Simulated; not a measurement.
A nudged elastic band was laid between two geometries of C2H6OSSi (11 atoms, charge 0, multiplicity 1).

These are results of RKS B3LYP/def2-SVP, not measurements.

```json
{"movable images": "9", "climbing image": "yes", "spring": "5.0 eV/Å²", "optimiser": "quadratic models (default)", "start path": "through a guess of the saddle point", "force threshold": "0.5 eV/Å", "iteration limit": "51", "end points": "relaxed"}
```

Initial state:

```xyz
11
Properties=species:S:1:pos:R:3
C 0.240 0.358 1.850
C 0.469 0.301 0.527
O 1.376 1.132 -0.064
Si -0.362 -0.982 -0.581
S -0.620 -0.048 -2.531
H -0.473 -0.322 2.321
H 0.767 1.076 2.486
H 1.250 1.103 -1.027
H -1.639 -1.453 0.019
H 0.528 -2.137 -0.885
H -1.470 0.914 -2.095
```

Final state:

```xyz
11
Properties=species:S:1:pos:R:3
C 0.280 0.732 2.557
C 0.177 0.512 1.242
O 1.031 1.030 0.328
Si -0.917 -2.221 -2.696
S -0.304 -0.151 -2.624
H -0.443 0.285 3.240
H 1.079 1.355 2.965
H 0.771 0.735 -0.557
H -0.628 -0.116 0.836
H 0.551 -2.644 -2.628
H -1.532 0.425 -2.642
```

(1) What changes between the two ends?

(2) What energy profile does the band end with?

(3) What is the geometry of the highest image?

Results:

(1) Bonds broken: C2–Si4, Si4–H9. Bonds formed: C2–H9. C2H6OSSi becomes C2H4O + H2SSi.

(2) It converged. The highest image is number 4 of 0 to 10, 61.3 kcal/mol above the first end and 30.0 kcal/mol above the last; the last end lies 31.3 kcal/mol above the first. The threshold of 0.5 eV/Å is loose, so the images may lie well off the minimum-energy path. Neighbouring images differ by up to 1.9 eV, so the band resolves the path poorly. Another band between the same ends (9 images) ends at a top of the same energy, where a vibrational analysis finds 1 clearly imaginary mode. The orbitals stay closed-shell, which can raise the energy where a bond breaks towards radicals; this wasn't checked here.

```tsv
image	path coordinate (Å)	energy (kcal/mol)	C2–Si4 (Å)	Si4–H9 (Å)	C2–H9 (Å)
0	0.00	0.0	1.89	1.49	2.79
1	0.73	0.5	1.89	1.49	2.80
2	1.46	1.5	1.89	1.49	2.79
3	2.19	18.3	1.89	1.47	2.25
4	2.92	61.3	2.11	1.52	1.58
5	3.65	38.3	2.69	1.86	1.15
6	4.38	33.4	3.11	2.19	1.11
7	5.11	32.0	3.52	2.65	1.10
8	5.83	31.6	3.94	3.08	1.10
9	6.56	31.4	4.46	3.64	1.10
10	7.29	31.3	4.92	4.12	1.10
```

(3) 
```xyz
11
Properties=species:S:1:pos:R:3:forces:R:3
C 0.378 0.078 1.904 0.03 -0.06 -0.11
C 0.329 0.302 0.571 0.32 -0.08 -0.03
O 0.863 1.378 -0.023 0.02 -0.06 -0.10
Si -0.652 -1.076 -0.697 0.31 0.43 0.04
S -0.187 -0.111 -2.605 0.03 -0.02 0.08
H -0.221 -0.721 2.352 0.11 -0.06 -0.10
H 1.033 0.649 2.570 -0.09 0.14 -0.04
H 0.747 1.258 -0.992 0.16 0.15 0.07
H -1.181 -0.098 0.338 -0.69 -0.29 0.05
H 0.362 -2.147 -0.576 -0.12 -0.16 0.14
H -1.405 0.432 -2.821 -0.07 0.01 -0.01
```

Run time: 3 min on 2 threads of Arm Neoverse V2 (shared host), peak memory 0.26 GiB.
